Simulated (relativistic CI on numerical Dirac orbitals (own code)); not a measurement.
Ac²⁶⁺: q coefficients and field-shift factors

Calculated at this level of theory: Dirac-Coulomb-Breit CI, KLI orbitals optimised for each configuration, derivatives by finite differences, unscaled Slater integrals, QED left out (own radial code, finite nucleus).

Configuration list (outside the closed core [Kr] 4d10): 4f14 5s2 5p, 4f14 5s 5p2, 4f14 5s2 5d, 4f14 5p3, 4f14 5s 5p 5d, 4f14 5s2 5f, 4f12 5s2 5p3, 4f13 5s2 5p2. Levels of other configurations are missing.

With x = (α/α₀)² − 1 an excitation energy changes as ω = ω₀ + qx; K = 2q/ω₀ is the relative enhancement. Terms are leading LS components, so labels can repeat. The field-shift factor is F = δν/δ⟨r²⟩ for the transition from the lowest level.

Lowest level 4f14 5s2 5p 2P°_1/2.

```csv
Level,ω₀ (cm⁻¹),q (cm⁻¹),F (GHz/fm²)
4f14 5s2 5p 2P°_3/2,448658,615100,-259
4f14 5s 5p2 4P_1/2,494744,122100,-2170
4f14 5s 5p2 4P_3/2,876121,720600,-2400
4f14 5s 5p2 2D_5/2,921067,725900,-2380
4f14 5s 5p2 2D_3/2,983317,720900,-2320
4f14 5s 5p2 2P_1/2,997778,706500,-2380
4f14 5s2 5d 2D_3/2,1270983,660400,-344
4f13 5s2 5p2 2F°_7/2,1279665,-948900,405
4f14 5s2 5d 2D_5/2,1311940,1.037e+06,-1440
4f13 5s2 5p2 2F°_5/2,1355302,-880900,410
4f14 5s2 5d 2D_5/2,1397986,1.023e+06,-1430
4f14 5s 5p2 2S_1/2,1444997,1.325e+06,-2630
4f14 5s 5p2 2P_3/2,1467081,1.299e+06,-2540
4f14 5p3 2P°_3/2,1474623,830600,-4440
4f14 5s 5p 5d 4F°_3/2,1652948,754700,-2400
4f14 5s 5p 5d 4F°_5/2,1688446,773000,-2410
4f13 5s2 5p2 4F°_9/2,1702404,-327000,156
4f13 5s2 5p2 2F°_5/2,1709413,-312300,129
4f13 5s2 5p2 2G°_7/2,1720964,-323800,152
4f13 5s2 5p2 2P°_3/2,1726800,-318800,140
4f13 5s2 5p2 2H°_11/2,1726971,-328500,158
4f13 5s2 5p2 2D°_5/2,1733170,-321400,144
4f13 5s2 5p2 2F°_7/2,1740725,-324400,153
```

At this charge energies of transitions that change n are usually good to better than 1 %, and those within a shell (Δn = 0) to a few per cent.

Which transition from the lowest level has the largest |K|?

4f14 5s2 5p 2P°_3/2 at 448658 cm⁻¹, K = 2.74.
